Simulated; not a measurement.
C2H6AlN, SMILES `C=[C](N)[AlH2]` at its PBE0-D4/def2-TZVP geometry, where that method's forces vanish. The species carries charge 0 and has multiplicity 1.

| atom | x (Å) | y (Å) | z (Å) |
| --- | --- | --- | --- |
| C1 | 1.381 | -0.035 | -0.334 |
| C2 | 0.110 | -0.222 | 0.073 |
| N3 | -0.283 | -1.301 | 0.837 |
| Al4 | -1.127 | 1.136 | -0.572 |
| H5 | 2.197 | -0.700 | -0.051 |
| H6 | 1.637 | 0.794 | -0.982 |
| H7 | -1.140 | -1.221 | 1.356 |
| H8 | 0.433 | -1.828 | 1.314 |
| H9 | -2.643 | 1.132 | -0.087 |
| H10 | -0.565 | 2.243 | -1.554 |

(1) For each bond, give half the difference of the two atoms' forces along it (eV/Å; positive pushes the atoms apart) under PBE-D4, r2SCAN-D4, B3LYP-D4, ωB97M-V in def2-TZVPP. (Estimate.)

## Answers

(1) The program gave:
| bond | length (Å) | PBE-D4 | r2SCAN-D4 | B3LYP-D4 | ωB97M-V |
| --- | --- | --- | --- | --- | --- |
| C1–C2 | 1.348 | 0.41 | 0.24 | 0.06 | -0.15 |
| C1–H5 | 1.090 | 0.02 | -0.07 | -0.09 | -0.04 |
| C1–H6 | 1.083 | -0.01 | -0.09 | -0.09 | -0.02 |
| C2–N3 | 1.380 | -0.06 | 0.09 | 0.23 | 0.38 |
| C2–Al4 | 1.947 | -0.12 | -0.11 | -0.03 | -0.03 |
| N3–H7 | 1.004 | 0.19 | -0.01 | -0.05 | -0.09 |
| N3–H8 | 1.009 | 0.24 | 0.00 | -0.04 | -0.12 |
| Al4–H9 | 1.592 | 0.04 | -0.02 | -0.09 | -0.11 |
| Al4–H10 | 1.583 | 0.05 | -0.03 | -0.08 | -0.12 |

B3LYP here is the variant with VWN-RPA as its local correlation; programs differ in this.

Wall-clock times of runs on this molecule (10 atoms): PBE-D4/def2-TZVPP single point, 3.3 s; PBE0-D4/def2-TZVPP single point, 3.4 s; r2SCAN-D4/def2-TZVPP single point, 6.5 s; B97M-V/def2-TZVPP single point, 12 s; PBE0-D4/def2-TZVP relaxation, 33 s; PBE0-D4/def2-TZVP vibrational analysis, 2.6 min. They ran on 2 threads of Arm Neoverse V1. The hosts were shared, and the program was a development build.
